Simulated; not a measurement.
Values are calculated unless marked as measured or tabulated.
All-electron atom: Tb V in [Xe] 4f7 (the NIST ground configuration). Code: a radial shooting solver on a logarithmic mesh with Libxc functionals. Model: scalar-relativistic Kohn-Sham, SCAN, spin-unpolarised, spherical densities, finite nucleus; meta-GGA in the generalised Kohn-Sham scheme; Fermi nuclear charge, rms radius 5.06 fm.

Normalised radial functions P(r) = r R(r), r in bohr:

```
   r/bohr * 5s, o 5p (the largest magnitude, 1.01, reaches the edge; | marks zero, & curves that meet)
0.0007735                             o*
  0.00104                             o*
 0.001398                             o *
  0.00188                             o *
 0.002527                             o *
 0.003425                             o  *
 0.004605                             o   *
 0.006191                             |o  *
 0.008324                             |o  *
  0.01119                             | o *
  0.01505                             | o *
  0.02023                             | * o
   0.0272                             *    o
  0.03657                         *   |     o
  0.04956                       *     |     o
  0.06663                      *      |    o
  0.08958                          *  |o
   0.1204                        o    |   *
   0.1619                    o        |         *
   0.2177                      o      |       *
   0.2927                         *   |  o
   0.3935               *             |           o
   0.5291                  *          |          o
    0.717                          o  |       *
    0.964          o                  |                        *
    1.296   o                         |                          *
    1.743         o                   |                *
    2.343                   o         |     *
     3.15                          o  |*
    4.235                             &
    5.694                             &
    7.655                             &
```

5s: eigenvalue -94.575 eV, 4 radial nodes at r = 0.0261, 0.103, 0.270, 0.638 bohr, <r> = 1.27 bohr, 90 % of the charge inside 1.82 bohr. 5p: eigenvalue -69.062 eV, 3 radial nodes at r = 0.0928, 0.272, 0.683 bohr, <r> = 1.44 bohr, 90 % of the charge inside 2.08 bohr.

The run behind this took 0.12 s (wall time) on one thread (processor not recorded).
